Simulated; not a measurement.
Cm V, configuration [Rn] 5f6 (the NIST ground configuration).

Method: non-relativistic Kohn-Sham, TASK exchange with Perdew-Wang LDA correlation, spin-polarised, spherical densities, point nucleus; open shells are filled with parallel spins first (spin-orbit coupling, left out, can overturn this in heavy ions); meta-GGA in the generalised Kohn-Sham scheme; relativity is left out, which matters for an element this heavy; computed with a radial shooting solver on a logarithmic mesh with Libxc functionals.

Energy parts (eV):
| part | energy |
|---|---|
| total | -772582.96 |
| kinetic | 772381.03 |
| electron-nucleus | -1828918.05 |
| Hartree | 296560.61 |
| exchange-correlation | -12606.56 |

Orbitals (lengths in bohr, moments of r in powers of bohr; r(max) is where P^2 peaks):
orbital  occ.  eigenvalue (eV)       <r^4>      <r>   r(max)   <1/r>
1s up       1        -109893.1   2.768e-07  0.01576  0.01046   95.40
1s down     1        -109893.1   2.768e-07  0.01576  0.01046   95.40
2s up       1        -19306.84  0.00004304  0.06584  0.05653   22.67
2s down     1        -19306.75  0.00004304  0.06584  0.05653   22.67
2p up       3        -18704.28  0.00002661  0.05549  0.04372   22.71
2p down     3        -18704.22  0.00002660  0.05549  0.04372   22.71
3s up       1        -4982.589    0.001367   0.1634   0.1524   8.964
3s down     1        -4981.004    0.001367   0.1634   0.1524   8.965
3p up       3        -4685.492    0.001181   0.1548   0.1426   8.929
3p down     3        -4684.028    0.001181   0.1548   0.1426   8.930
3d up       5        -4128.906   0.0007470   0.1339   0.1110   8.880
3d down     5        -4127.815   0.0007467   0.1339   0.1110   8.881
4s up       1        -1324.910     0.02562   0.3459   0.3305   4.099
4s down     1        -1324.373     0.02560   0.3459   0.3306   4.099
4p up       3        -1185.181     0.02610   0.3445   0.3267   4.025
4p down     3        -1184.582     0.02607   0.3445   0.3268   4.025
4d up       5        -923.7075     0.02652   0.3390   0.3135   3.879
4d down     5        -922.9311     0.02646   0.3390   0.3136   3.879
4f up       7        -559.9221     0.02544   0.3225   0.2637   3.656
4f down     7        -558.6140     0.02531   0.3224   0.2639   3.656
5s up       1        -328.8315      0.4353   0.7071   0.6731   1.924
5s down     1        -323.8616      0.4301   0.7047   0.6714   1.934
5p up       3        -272.7295      0.5181   0.7338   0.6911   1.837
5p down     3        -267.4018      0.5118   0.7310   0.6890   1.847
5d up       5        -173.4097      0.8044   0.8046   0.7349   1.644
5d down     5        -167.3766      0.8003   0.8016   0.7316   1.654
5f up       6         -56.8563       3.026    1.055   0.8639   1.231
6s up       1         -80.7062       9.215    1.519    1.412  0.8558
6s down     1         -76.6736       10.23    1.557    1.435  0.8299
6p up       3         -63.0163       13.04    1.650    1.521  0.7823
6p down     3         -59.8438       14.74    1.700    1.552  0.7530

The highest occupied level is 5f up at -56.856 eV. The spin density at the nucleus is 0.537 e/bohr^3 (1s 0.004, 2s -0.530, 3s -1.632, 4s 0.703, 5s -6.676, 6s 8.667). Virial ratio -V/T = 2.00026. For comparison, the ionisation energy in NIST's Atomic Spectra Database is 51 eV (theoretical). In exact Kohn-Sham theory the highest level is minus the ionisation energy, but local and semilocal functionals leave it too shallow, through self-interaction and a potential that decays too fast; potentials with the right tail come closer. Spin moment in Bohr magnetons: 6. The density falls to 0.001 e/bohr^3 at r = 3.33 bohr. The electron density at the nucleus is 6.391e+05 e/bohr^3. Summed over all electrons, <r^2> = 48.47 bohr^2, which gives a Langevin (diamagnetic) susceptibility term of -38.4 x 10^-6 cm^3/mol.

Empty levels of this run are not shown, since the potential may be unsettled where no density lies.

Run time: the run behind this took 0.24 s of wall time on one thread (processor not recorded).
